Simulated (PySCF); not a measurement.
Species: C4GaN4 (charge -1).
Cartesian coordinates in Å at the PBE0-D3(BJ)/def2-SVP level; atoms count from 1:
```
atom  x, y, z in Å
N1    -0.3580   -2.5770   -3.1525
C2    -0.4495   -1.7661   -2.3261
Ga3   -0.6116   -0.3944   -0.9166
C4     1.1236   -0.1551   -0.0081
N5     2.1413   -0.0091    0.5321
C6    -1.9562   -0.9811    0.4022
N7    -2.7459   -1.3290    1.1793
C8    -1.1745    1.3175   -1.7217
N9    -1.5059    2.3230   -2.1991
```

The closed-shell ground state was solved at several levels (PySCF, density fitting, gas phase). Relativistic effects, spin–orbit coupling among them, are left out although an element past zinc is present. No diffuse functions stand in pcJ-1 (pcSseg-1 on Ga), pcSseg-1 and pcSseg-2, which bears on an anion's orbital energies.

| level | basis functions | total energy (Eh) | HOMO (eV) | LUMO (eV) | gap (eV) |
| --- | --- | --- | --- | --- | --- |
| PBE0/pcSseg-1 | 177 | -2295.4651 | -6.16 | 2.85 | 9.01 |
| B3LYP/pcJ-1 (pcSseg-1 on Ga) | 257 | -2296.2619 | -5.87 | 2.65 | 8.52 |
| CAM-B3LYP/def2-SVPD | 198 | -2295.8324 | -7.78 | 3.77 | 11.55 |

Problem. Estimate the row for KT2/pcSseg-2, a basis of 351 functions; the other rows only guide the guess.

Solution. Total energy -2311.0725 Eh, HOMO -4.80 eV, LUMO 1.71 eV, gap 6.51 eV.

Problem. Over all these levels, which gives the widest orbital gap and which the narrowest?

Solution. CAM-B3LYP/def2-SVPD (range-separated hybrid) has the widest, 11.55 eV, and KT2/pcSseg-2 (GGA) the narrowest, 6.51 eV. Functional and basis both differ between the two, so the spread mixes both effects.

Time and hardware: 4 timed runs behind this (inputs of 9 atoms) needed 27 s to 2.2 min of wall time each, on one thread (processor not recorded). Of these: PBE0/pcSseg-1 NMR shielding, 27 s; KT2/pcSseg-2 NMR shielding, 60 s; TDDFT CAM-B3LYP/def2-SVPD, 2.2 min. The times give a sense of scale, and aren't a controlled comparison.
